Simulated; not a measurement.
Species: Sn2+. Configuration: [Kr] 4d10 5s2.

Method: Dirac Kohn-Sham, PBE, spin-unpolarised, spherical densities, point nucleus; speed of light set to 205.554 atomic units (1.5 times the physical value, a model run); computed with a radial shooting solver on a logarithmic mesh with Libxc functionals.

Energy parts (hartree):
total: -6090.06249
kinetic: 6223.55113
electron-nucleus: -14576.31697
Hartree: 2424.84943
exchange-correlation: -162.14608

Orbitals (lengths in bohr, moments of r in powers of bohr; <r^-3> diverges for s and p1/2; r(max) is where P^2 peaks):
orbital  occ.  eigenvalue (hartree)   r(max)      <r^4>  <r^-3>  small-component weight
1s1/2       2             -1044.644  0.01955  3.666e-06       -                1.47e-02
2s1/2       2             -156.1907   0.1092  0.0006502       -                3.09e-03
2p1/2       2             -146.0592  0.08492  0.0004231       -                3.10e-03
2p3/2       4             -142.4642  0.08688  0.0004534    4163                3.03e-03
3s1/2       2             -30.60122   0.3147    0.02873       -                8.92e-04
3p1/2       2             -26.45068   0.3011    0.02794       -                8.67e-04
3p3/2       4             -25.79700   0.3056    0.02949   765.0                8.51e-04
3d3/2       4             -18.25803   0.2506    0.02514   121.2                8.00e-04
3d5/2       6             -18.11585   0.2519    0.02559   117.6                7.95e-04
4s1/2       2              -5.34954   0.7609     0.9297       -                2.39e-04
4p1/2       2              -3.96980   0.7878      1.236       -                2.13e-04
4p3/2       4              -3.85261   0.7985      1.311   137.3                2.08e-04
4d3/2       4              -1.62489   0.8816      3.485   15.03                1.44e-04
4d5/2       6              -1.60762   0.8857      3.568   14.50                1.43e-04
5s1/2       2              -0.93652    1.986      49.82       -                3.68e-05

The highest occupied level is 5s1/2 at -25.484 eV. The density falls to 0.001 e/bohr^3 at r = 3.73 bohr.

The calculation behind this took 0.11 s on one thread (processor not recorded).
